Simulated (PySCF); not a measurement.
## Correlation energy of Pt⁻ (platinum, charge -1)

[Xe] 4f14 5d9 6s2, 2D determinant. Calculation: PySCF 2.14, in aug-cc-pVTZ-PP with ECP60MDF; scalar relativity through the core potential. Frozen: 5s2 5p6; 11 electrons correlated.

```
  level  correlation energy (mhartree)
   CCSD                        -356.50
    (T)                         -22.27
CCSD(T)                        -378.77
```

Diagnostics: T1 = 0.048, D1 = 0.1904, largest double amplitude 0.046.

Q: Is a single reference adequate?

A: Largely. T1 is above 0.03 while the doubles stay small, so the singles mainly relax the orbitals.
